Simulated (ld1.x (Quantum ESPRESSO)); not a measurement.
PBEsol PAW dataset for tungsten (W), fully relativistic all-electron reference.

Input for ld1.x (Quantum ESPRESSO) 7.5:

```
&input
   title='W', zed=74., rel=2, dft='PBESOL', iswitch=3,
   config='[Xe] 4f14 5d4 6s1 6p1', rel_dist='average',
   nld=5, rlderiv=2.55, eminld=-5.0, emaxld=5.0, deld=0.02
 /
 &inputp
   pseudotype=3, lpaw=.true., tm=.true., lloc=-1, rcloc=2.25,
   nlcc=.true., new_core_ps=.true.,
   which_augfun='PSQ', rmatch_augfun_nc=.true.,
   file_pseudopw='W.UPF', file_wfcaegen='ae.wfc', file_wfcncgen='nc.wfc', file_beta='beta', file_chi='chi', file_wfcusgen='us.wfc'
 /
6
6S  1  0   1.00   0.00  1.80  2.35  0.0
6S  1  0   0.00   2.40  1.80  2.35  0.0
5P  2  1   6.00   0.00  1.75  1.90  0.0
6P  3  1   1.00   0.00  1.75  1.90  0.0
5D  3  2   4.00   0.00  1.35  1.60  0.0
5D  3  2   0.00   0.35  1.35  1.60  0.0
 &test
   configts(1)='5p6 5d4 6s1 6p1'
 /
```

Command:

```bash
ld1.x < W.in > W.out
```

The program printed (shortened: banner, matrices, multipoles, cross overlaps and the repeated all-electron block are left out):

```
[... start of the log left out ...]
     Wfc 5P LC norm =  0.99964897 SC norm =  0.00035098 missing  0.00000005
     Speed at rcutus      0.495 a.u.,  v/c =  0.003614,  (v/c)^2 = -0.00001306

     Wfc 5P LC norm =  0.99970092 SC norm =  0.00029881 missing  0.00000027
     Speed at rcutus      0.412 a.u.,  v/c =  0.003004,  (v/c)^2 = -0.00000902

     Wfc 6P LC norm =  0.99997333 SC norm =  0.00002619 missing  0.00000048
     Speed at rcutus      0.385 a.u.,  v/c =  0.002812,  (v/c)^2 =  0.00000791

     Wfc 6P LC norm =  0.99997866 SC norm =  0.00001784 missing  0.00000350
     Speed at rcutus      0.245 a.u.,  v/c =  0.001787,  (v/c)^2 =  0.00000319

     Wfc 5D LC norm =  0.99986858 SC norm =  0.00013138 missing  0.00000003
     Speed at rcutus      1.374 a.u.,  v/c =  0.010029,  (v/c)^2 =  0.00010057

     Wfc 5D LC norm =  0.99987889 SC norm =  0.00011685 missing  0.00000427
     Speed at rcutus      1.361 a.u.,  v/c =  0.009928,  (v/c)^2 =  0.00009857
      Wfc-us  6S rcutus= 2.330  Estimated cut-off energy=    22.30 Ry
      Wfc-us  6S rcutus= 2.330  Estimated cut-off energy=    12.22 Ry
      Wfc-us  5P rcutus= 1.908  Estimated cut-off energy=    23.67 Ry
      Wfc-us  5P rcutus= 1.908  Estimated cut-off energy=    23.26 Ry
      Wfc-us  6P rcutus= 1.908  Estimated cut-off energy=    43.94 Ry
      Wfc-us  6P rcutus= 1.908  Estimated cut-off energy=    42.20 Ry
      Wfc-us  5D rcutus= 1.601  Estimated cut-off energy=    43.67 Ry
      Wfc-us  5D rcutus= 1.601  Estimated cut-off energy=    43.50 Ry
      Wfc-us  5D rcutus= 1.601  Estimated cut-off energy=    45.45 Ry
      Wfc-us  5D rcutus= 1.601  Estimated cut-off energy=    45.05 Ry

     Required augmentation: PSQ   radius:    2.350000

 %%%%%%%%%%%%%%%%%%%%%%%%%%%%%%%%%%%%%%%%%%%%%%%%%%%%%%%%%%%%%%%%%%%%%%%%%%%%%%
     Error in routine find_q (1):
     problem finding q
 %%%%%%%%%%%%%%%%%%%%%%%%%%%%%%%%%%%%%%%%%%%%%%%%%%%%%%%%%%%%%%%%%%%%%%%%%%%%%%

     stopping ...
```

The run stopped because no Bessel wave vectors were found for the pseudised augmentation function at its matching radius.

The run took about 0.19 s on one core of a shared server CPU.
